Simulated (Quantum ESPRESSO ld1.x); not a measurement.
Input (ld1.x (Quantum ESPRESSO 7.5)):

```
 &input
    atom='Am',
    iswitch=1,
    rel=2,
    dft='PBESOL',
    config='[Rn] 5f5',
    rel_dist='energy',
    verbosity='high',
    lsmall=.true.,
    prefix='ld1',
    max_out_wfc=37,
    file_charge='ld1.rho',
 /
```

Command: `OMP_NUM_THREADS=1 ld1.x < ld1.in > ld1.out`

Standard output:

```
     Program LD1 v.7.5 starts

     --------------------------- All-electron run ----------------------------

     dirac relativistic calculation

     atomic number is 95.00
     dft =PBESOL   lsd =0 sic =0 latt =0  beta=0.20 tr2=1.0E-14
     Exchange-correlation= PBESOL
                           (   1   4  10   8   0   0   0)
     mesh =2145 r(mesh) =  99.29777 a.u. xmin = -8.00 dx = 0.00800
     1 Ry =  13.60569312 eV, c = 137.03599908

     n l j   nl                  e(Ry)          e(Ha)          e(eV)
     Spin orbit split results
     1 0 0.5 1S 1( 2.00)   -9212.381054009   -4606.190527004-125340.8295529
     2 0 0.5 2S 1( 2.00)   -1744.206091777    -872.103045889 -23731.1328280
     2 1 0.5 2P 1( 2.00)   -1683.183563575    -841.591781788 -22900.8790357
     2 1 1.5 2P 1( 4.00)   -1352.687843014    -676.343921507 -18404.2556833
     3 0 0.5 3S 1( 2.00)    -447.160456306    -223.580228153  -6083.9279452
     3 1 0.5 3P 1( 2.00)    -419.527435406    -209.763717703  -5707.9615428
     3 1 1.5 3P 1( 4.00)    -342.728805432    -171.364402716  -4663.0629511
     4 0 0.5 4S 1( 2.00)    -118.387768359     -59.193884179  -1610.7476458
     4 1 0.5 4P 1( 2.00)    -105.845968309     -52.922984154  -1440.1077631
     4 1 1.5 4P 1( 4.00)     -85.488159574     -42.744079787  -1163.1256648
     3 2 1.5 3D 1( 4.00)    -299.732236318    -149.866118159  -4078.0648264
     3 2 2.5 3D 1( 6.00)    -284.449702530    -142.224851265  -3870.1353616
     5 0 0.5 5S 1( 2.00)     -29.100981511     -14.550490756   -395.9390240
     5 1 0.5 5P 1( 2.00)     -24.113325707     -12.056662853   -328.0785097
     5 1 1.5 5P 1( 4.00)     -19.083772390      -9.541886195   -259.6479508
     4 2 1.5 4D 1( 4.00)     -65.753674244     -32.876837122   -894.6243135
     4 2 2.5 4D 1( 6.00)     -62.053442532     -31.026721266   -844.2800963
     6 0 0.5 6S 1( 2.00)      -6.742081063      -3.371040532    -91.7306860
     5 2 1.5 5D 1( 4.00)     -11.808727118      -5.904363559   -160.6659173
     5 2 2.5 5D 1( 6.00)     -11.055710402      -5.527855201   -150.4206030
     4 3 2.5 4F 1( 6.00)     -36.072518936     -18.036259468   -490.7916228
     4 3 3.5 4F 1( 8.00)     -35.081395804     -17.540697902   -477.3067056
     6 1 0.5 6P 1( 2.00)      -5.227373439      -2.613686719    -71.1220388
     6 1 1.5 6P 1( 4.00)      -4.327145669      -2.163572834    -58.8738161
     5 3 2.5 5F 1( 5.00)      -3.296592825      -1.648296412    -44.8524303
     5 3 3.5 5F 1( 0.00)      -3.195672155      -1.597836077    -43.4793347
     Averaged results
     1 0     1S 1( 2.00)   -9212.381054009   -4606.190527004-125340.8295529
     2 0     2S 1( 2.00)   -1744.206091777    -872.103045889 -23731.1328280
     2 1     2P 1( 6.00)   -1462.853083201    -731.426541601 -19903.1301341
     3 0     3S 1( 2.00)    -447.160456306    -223.580228153  -6083.9279452
     3 1     3P 1( 6.00)    -368.328348757    -184.164174378  -5011.3624817
     4 0     4S 1( 2.00)    -118.387768359     -59.193884179  -1610.7476458
     4 1     4P 1( 6.00)     -92.274095819     -46.137047910  -1255.4530309
     3 2     3D 1(10.00)    -290.562716045    -145.281358023  -3953.3071475
     5 0     5S 1( 2.00)     -29.100981511     -14.550490756   -395.9390240
     5 1     5P 1( 6.00)     -20.760290162     -10.380145081   -282.4581371
     4 2     4D 1(10.00)     -63.533535217     -31.766767609   -864.4177832
     6 0     6S 1( 2.00)      -6.742081063      -3.371040532    -91.7306860
     5 2     5D 1(10.00)     -11.356917089      -5.678458544   -154.5187287
     4 3     4F 1(14.00)     -35.506162860     -17.753081430   -483.0859559
     6 1     6P 1( 6.00)      -4.627221592      -2.313610796    -62.9565570
     5 3     5F 1( 5.00)      -3.238923871      -1.619461935    -44.0678042

     final scf error:  9.3E-15 reached in  33 iterations

     Etot =  -61021.730762 Ry,  -30510.865381 Ha, -830242.942578 eV

     Ekin =   76327.932895 Ry,   38163.966447 Ha, 1038494.431677 eV
     Encl = -158712.294958 Ry,  -79356.147479 Ha,-2159390.780039 eV
     Eh   =   22361.937596 Ry,   11180.968798 Ha,  304249.660566 eV
     Exc  =    -999.306295 Ry,    -499.653147 Ha,  -13596.254782 eV

     normalization and overlap integrals

     s(1S/1S) =  1.000000  <r> =   0.0130  <r2> =    0.0002  r(max) =   0.0076
     LC norm =  0.86225138 + SC norm =  0.13774862 =  1.00000000
     s(1S/2S) = -0.000000
     s(1S/3S) = -0.000000
     s(1S/4S) =  0.000000
     s(1S/5S) =  0.000000
     s(1S/6S) =  0.000000
     s(2S/2S) =  1.000000  <r> =   0.0537  <r2> =    0.0035  r(max) =   0.0459
     LC norm =  0.96734159 + SC norm =  0.03265841 =  1.00000000
     s(2S/3S) = -0.000000
     s(2S/4S) = -0.000000
     s(2S/5S) =  0.000000
     s(2S/6S) =  0.000000
     s(2P/2P) =  1.000000  <r> =   0.0433  <r2> =    0.0024  r(max) =   0.0333
     LC norm =  0.96722792 + SC norm =  0.03277208 =  1.00000000
     s(2P/3P) =  0.000000
     s(2P/4P) =  0.000000
     s(2P/5P) =  0.000000
     s(2P/6P) =  0.000000
     s(2P/2P) =  1.000000  <r> =   0.0540  <r2> =    0.0036  r(max) =   0.0420
     LC norm =  0.97268472 + SC norm =  0.02731528 =  1.00000000
     s(2P/3P) =  0.000000
     s(2P/4P) =  0.000000
     s(2P/5P) =  0.000000
     s(2P/6P) =  0.000000
     s(3S/3S) =  1.000000  <r> =   0.1401  <r2> =    0.0226  r(max) =   0.1308
     LC norm =  0.98874267 + SC norm =  0.01125733 =  1.00000000
     s(3S/4S) =  0.000000
     s(3S/5S) =  0.000000
     s(3S/6S) =  0.000000
     s(3P/3P) =  1.000000  <r> =   0.1314  <r2> =    0.0203  r(max) =   0.1208
     LC norm =  0.98879256 + SC norm =  0.01120744 =  1.00000000
     s(3P/4P) =  0.000000
     s(3P/5P) =  0.000000
     s(3P/6P) =  0.000000
     s(3P/3P) =  1.000000  <r> =   0.1505  <r2> =    0.0264  r(max) =   0.1395
     LC norm =  0.99040225 + SC norm =  0.00959775 =  1.00000000
     s(3P/4P) =  0.000000
     s(3P/5P) =  0.000000
     s(3P/6P) =  0.000000
     s(4S/4S) =  1.000000  <r> =   0.3037  <r2> =    0.1043  r(max) =   0.2912
     LC norm =  0.99586257 + SC norm =  0.00413743 =  1.00000000
     s(4S/5S) =  0.000000
     s(4S/6S) =  0.000000
     s(4P/4P) =  1.000000  <r> =   0.3015  <r2> =    0.1036  r(max) =   0.2865
     LC norm =  0.99596762 + SC norm =  0.00403238 =  1.00000000
     s(4P/5P) =  0.000000
     s(4P/6P) =  0.000000
     s(4P/4P) =  1.000000  <r> =   0.3389  <r2> =    0.1305  r(max) =   0.3205
     LC norm =  0.99658897 + SC norm =  0.00341103 =  1.00000000
     s(4P/5P) =  0.000000
     s(4P/6P) =  0.000000
     s(3D/3D) =  1.000000  <r> =   0.1295  <r2> =    0.0197  r(max) =   0.1071
     LC norm =  0.99050615 + SC norm =  0.00949385 =  1.00000000
     s(3D/4D) =  0.000000
     s(3D/5D) =  0.000000
     s(3D/3D) =  1.000000  <r> =   0.1351  <r2> =    0.0213  r(max) =   0.1115
     LC norm =  0.99089947 + SC norm =  0.00910053 =  1.00000000
     s(3D/4D) =  0.000000
     s(3D/5D) =  0.000000
     s(5S/5S) =  1.000000  <r> =   0.6260  <r2> =    0.4382  r(max) =   0.5982
     LC norm =  0.99862315 + SC norm =  0.00137685 =  1.00000000
     s(5S/6S) =  0.000000
     s(5P/5P) =  1.000000  <r> =   0.6487  <r2> =    0.4726  r(max) =   0.6127
     LC norm =  0.99872249 + SC norm =  0.00127751 =  1.00000000
     s(5P/6P) =  0.000000
     s(5P/5P) =  1.000000  <r> =   0.7279  <r2> =    0.5947  r(max) =   0.6853
     LC norm =  0.99894291 + SC norm =  0.00105709 =  1.00000000
     s(5P/6P) =  0.000000
     s(4D/4D) =  1.000000  <r> =   0.3342  <r2> =    0.1287  r(max) =   0.3079
     LC norm =  0.99680013 + SC norm =  0.00319987 =  1.00000000
     s(4D/5D) =  0.000000
     s(4D/4D) =  1.000000  <r> =   0.3452  <r2> =    0.1371  r(max) =   0.3179
     LC norm =  0.99694742 + SC norm =  0.00305258 =  1.00000000
     s(4D/5D) = -0.000000
     s(6S/6S) =  1.000000  <r> =   1.3526  <r2> =    2.0383  r(max) =   1.2487
     LC norm =  0.99964860 + SC norm =  0.00035140 =  1.00000000
     s(5D/5D) =  1.000000  <r> =   0.8055  <r2> =    0.7364  r(max) =   0.7365
     LC norm =  0.99914271 + SC norm =  0.00085729 =  1.00000000
     s(5D/5D) =  1.000000  <r> =   0.8328  <r2> =    0.7872  r(max) =   0.7544
     LC norm =  0.99919091 + SC norm =  0.00080909 =  1.00000000
     s(4F/4F) =  1.000000  <r> =   0.3313  <r2> =    0.1282  r(max) =   0.2688
     LC norm =  0.99728806 + SC norm =  0.00271194 =  1.00000000
     s(4F/5F) =  0.000000
     s(4F/4F) =  1.000000  <r> =   0.3367  <r2> =    0.1322  r(max) =   0.2731
     LC norm =  0.99734844 + SC norm =  0.00265156 =  1.00000000
     s(4F/5F) = -0.000000
     s(6P/6P) =  1.000000  <r> =   1.4875  <r2> =    2.4734  r(max) =   1.3527
     LC norm =  0.99971059 + SC norm =  0.00028941 =  1.00000000
     s(6P/6P) =  1.000000  <r> =   1.6906  <r2> =    3.1905  r(max) =   1.5374
     LC norm =  0.99977424 + SC norm =  0.00022576 =  1.00000000
     s(5F/5F) =  1.000000  <r> =   1.1782  <r2> =    1.6520  r(max) =   0.9288
     LC norm =  0.99957769 + SC norm =  0.00042231 =  1.00000000
     s(5F/5F) =  1.000000  <r> =   1.2041  <r2> =    1.7265  r(max) =   0.9513
     LC norm =  0.99959411 + SC norm =  0.00040589 =  1.00000000

     LC charge = 90.18778173 + SC charge =  0.81221827 = 91.00000000

     ------------------------ End of All-electron run ------------------------
```

Run on one thread of a shared host, so times are rough (Intel(R) Xeon(R) Processor @ 2.60GHz): 0.94 s of CPU time, 0.97 s wall, 33 iterations on 2145 mesh points.
